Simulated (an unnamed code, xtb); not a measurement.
PBE-D3(BJ) against B3LYP (VWN5)-D3(BJ) for AlBr3, multiplicity 1. Each level is taken at its own relaxed geometries (xtb for GFN2-xTB; the unnamed code for the rest; where no basis is named, def2-TZVP; DFT functionals carry a dispersion term only where D3 is named).

The structure compared is the lowest at B3LYP (VWN5)-D3(BJ) among those that both levels reach and that pass the checks made (modes over 15 cm⁻¹, clear bonding, no singlet with degenerate open orbitals and, where defined, T1 under 0.022 for singlets or 0.03 for open shells and <S²> within 0.1 of the pure value). Its geometry at B3LYP (VWN5)-D3(BJ):

```xyz
4

Al     0.0000     0.0000     0.0000
Br    -1.8140    -1.3049    -0.1408
Br     0.0031     2.0208    -0.9642
Br     1.8109    -0.7159     1.1050
```
Charge 0, spin multiplicity 1.

```csv
quantity,GFN2-xTB,PBE-D3(BJ),B3LYP (VWN5)-D3(BJ),PBE-D3(BJ) − B3LYP (VWN5)-D3(BJ)
mean Br–Al bond (Å),2.245,2.246,2.239,+0.007
highest mode (cm⁻¹),546,492,499,-7
harmonic zero-point energy (kcal/mol),2.36,2.20,2.25,-0.05
```

The ab initio and DFT runs are restricted. Only some starts were tried; other isomers or loose complexes may lie lower. Modes are matched by rank, not by symmetry. 

B3LYP (VWN5)-D3(BJ) is itself an approximate functional, so these are differences between two approximations. Differences are taken before rounding.
Bonds are judged by distance (1.2 times the sum of covalent radii, 1.32 for bridging hydrogen, 1.5 where pieces are held stiffly; atoms across a flat four-ring of two O, N, S or halogen bridges, and doubly bridged s-block atoms, are not joined).
